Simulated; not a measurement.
The lawrencium ion Lr2+, 101 electrons, occupied as [Rn] 5f14 7s1 (the NIST ground configuration). Calculated with a radial shooting solver on a logarithmic mesh with Libxc functionals: Dirac Kohn-Sham, exchange-only PBE, spin-unpolarised, spherical densities, finite nucleus; Fermi nuclear charge, rms radius 5.95 fm (estimated from 0.836 A^(1/3) + 0.57 fm).

Spin-orbit splittings of the eigenvalues, e(l+1/2) - e(l-1/2), with zeta = 2 splitting/(2l+1) and mean radii in bohr:

| shell | occ. | splitting (eV) | zeta (eV) | <r> j=l-1/2 | <r> j=l+1/2 |
|---|---|---|---|---|---|
| 2p | 6 | 6830 | 4554 | 0.03733 | 0.04918 |
| 3p | 6 | 1619 | 1080 | 0.1149 | 0.1361 |
| 3d | 10 | 303.5 | 121.4 | 0.1165 | 0.1225 |
| 4p | 6 | 445.4 | 296.9 | 0.2620 | 0.3018 |
| 4d | 10 | 77.61 | 31.04 | 0.2947 | 0.3059 |
| 4f | 14 | 21.94 | 6.267 | 0.2873 | 0.2926 |
| 5p | 6 | 118.4 | 78.91 | 0.5499 | 0.6330 |
| 5d | 10 | 17.32 | 6.928 | 0.6868 | 0.7148 |
| 5f | 14 | 2.656 | 0.7589 | 0.9745 | 1.009 |
| 6p | 6 | 18.49 | 12.33 | 1.301 | 1.579 |
| 6d | 0 | 1.002 | 0.4006 | 2.400 | 2.551 |
| 7p | 0 | 2.027 | 1.351 | 3.632 | 4.223 |

Cost: the calculation behind this took 0.28 s on one thread (processor not recorded).
